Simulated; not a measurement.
Results of a calculation; reference values are marked as such.
Species: Ir4+. Configuration: [Xe] 4f14 5d4 6d1 (not the ground configuration).

Level of theory: scalar-relativistic Kohn-Sham, PBEsol, spin-polarised, spherical densities, finite nucleus; open shells are filled with parallel spins first (spin-orbit coupling, left out, can overturn this in heavy ions); Fermi nuclear charge, rms radius 5.4032 fm (a radial shooting solver on a logarithmic mesh with Libxc functionals).

Energy parts (eV):
total: -484751.95
kinetic: 538657.94
electron-nucleus: -1198819.31
Hartree: 184640.38
exchange-correlation: -9230.97

Orbitals (lengths in bohr, moments of r in powers of bohr; <r^-3> diverges for s and p1/2; r(90%) holds 90 % of the orbital's charge):
orbital	occ.	eigenvalue (eV)	r(90%)	<r>	<r^-3>	<r^4>
1s down	1	-76128.79	0.0318	0.01745	-	4.816e-07
1s up	1	-76128.79	0.0318	0.01745	-	4.816e-07
2s up	1	-13365.00	0.114	0.07364	-	0.00007131
2s down	1	-13364.67	0.114	0.07364	-	0.00007131
2p up	3	-11623.25	0.108	0.06625	23030	0.00005704
2p down	3	-11622.98	0.108	0.06625	23030	0.00005704
3s up	1	-3168.257	0.279	0.1905	-	0.002595
3s down	1	-3168.121	0.279	0.1905	-	0.002595
3p up	3	-2658.717	0.286	0.1913	5215	0.002825
3p down	3	-2658.569	0.286	0.1913	5215	0.002824
3d up	5	-2096.634	0.269	0.1733	657.4	0.002174
3d down	5	-2096.390	0.269	0.1733	657.4	0.002174
4s up	1	-719.1275	0.607	0.4235	-	0.05928
4s down	1	-718.8028	0.607	0.4235	-	0.05926
4p up	3	-551.9061	0.654	0.4506	1239	0.07914
4p down	3	-551.5949	0.654	0.4506	1238	0.07904
4d up	5	-346.2983	0.715	0.4785	135.3	0.1121
4d down	5	-345.9287	0.715	0.4783	135.4	0.1116
5s up	1	-153.3729	1.39	0.9710	-	1.605
5s down	1	-150.8342	1.38	0.9646	-	1.564
4f up	7	-117.6968	0.868	0.5346	25.02	0.2587
4f down	7	-117.1091	0.861	0.5317	25.16	0.2487
5p up	3	-109.4383	1.60	1.109	206.8	2.819
5p down	3	-106.2739	1.59	1.101	212.3	2.755
5d up	4	-58.1261	2.12	1.435	14.91	8.670
5d down	0	-54.3824	2.14	1.436	15.17	8.828
6d up	1	-23.5626	4.89	3.462	2.902	248.4

The highest occupied level is 6d up at -23.563 eV. The configuration is held as typed, so some empty levels lie below it. The electron density at the nucleus is 1.945e+06 e/bohr^3 (large components only). Spin moment in Bohr magnetons: 5. Summed over all electrons, <r^2> = 43.12 bohr^2, which gives a Langevin (diamagnetic) susceptibility term of -34.2 x 10^-6 cm^3/mol. The spin density at the nucleus is -26.96 e/bohr^3 (1s -0.32, 2s -2.60, 3s 0.01, 4s 2.59, 5s -26.63).

Timing: the run behind this took 0.24 s of wall time on one thread (processor not recorded).
